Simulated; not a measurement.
Reactions of `C=[CH][AlH][CH3]`.

Program: an electronic-structure code. Geometries: PBE0-D4/def2-TZVP. ΔE: electronic, gas phase. CBS: MP2 limit from def2 TZ/QZ plus the TZ coupled-cluster correction, frozen cores. This one scheme is used for every species. DFT in def2-TZVPP. For Ge, Mg outer-core shells are correlated without core-valence functions, which leaves a few kJ/mol of doubt a bond. Scalar relativity is left out up to krypton. One conformer a species, not always the lowest. Close contacts that the SMILES don't draw, and that count in the energies: H···B 1.34 Å in `BB[SiH2]O`.

```tsv
reaction	CCSD(T)/CBS(def2) (kcal/mol)
`C=[CH][AlH][CH3]` + `[OH][MgH]` → `C[O][MgH]` + `C=[CH][AlH2]`	24.8
`C=[CH][AlH][CH3]` + `[F][GeH2][CH2][SiH3]` → `C=[CH][AlH][CH2][SiH3]` + `[CH3][GeH2][F]`	?
`C=[CH][AlH][CH3]` + `FCS` → `C=CC(F)S` + `[CH3][AlH2]`	6.7
`C=[CH][AlH][CH3]` + `BN([SiH3])[SiH3]` → `[CH3][AlH][N]([SiH3])[SiH3]` + `BC=C`	-0.7
`C=[CH][AlH][CH3]` + `C=C[SiH](C)O[SiH3]` → `C=[CH][Al]([CH3])[SiH3]` + `C=C[SiH](C)O`	23.8
`C=[CH][AlH][CH3]` + `O[SiH2]N[SiH2]Cl` → `C=[CH][AlH][Cl]` + `C[SiH2]N[SiH2]O`	-15.7
`C=[CH][AlH][CH3]` + `BB[SiH2]O` → `C=[CH][AlH][OH]` + `BB[SiH2]C`	?
`C=[CH][AlH][CH3]` + `C=C(N)S` → `C=CNC(=C)S` + `[CH3][AlH2]`	11.4
`C=[CH][AlH][CH3]` + `BO` → `B[O][AlH][CH3]` + `C=C`	-32.6
`C=[CH][AlH][CH3]` + HCl → `[CH3][AlH][Cl]` + `C=C`	?
```

Q: Fill in the missing values. (Estimate.)

A: Computed: `C=[CH][AlH][CH3]` + `[F][GeH2][CH2][SiH3]` → `C=[CH][AlH][CH2][SiH3]` + `[CH3][GeH2][F]`: -2.5 kcal/mol; `C=[CH][AlH][CH3]` + `BB[SiH2]O` → `C=[CH][AlH][OH]` + `BB[SiH2]C`: -9.0 kcal/mol; `C=[CH][AlH][CH3]` + HCl → `[CH3][AlH][Cl]` + `C=C`: -39.8 kcal/mol.

Largest T1 diagnostic: 0.014, for `BO`.

Wall-clock times of runs on species here (2 to 16 atoms): PBE0-D4/def2-TZVPP single point (29 runs), 0.2 to 12 s each on 2 to 4 threads, plus one NVIDIA H100 GPU for 3 of the runs; PBE0-D4/def2-TZVP vibrational analysis (22 runs), 1.5 s to 7.6 min each on 2 to 4 threads, plus one NVIDIA H100 GPU for one of the runs. They ran on various AMD EPYC, Arm Neoverse and Intel Xeon processors (where recorded). Some hosts and some GPUs were shared, and the program was a development build.
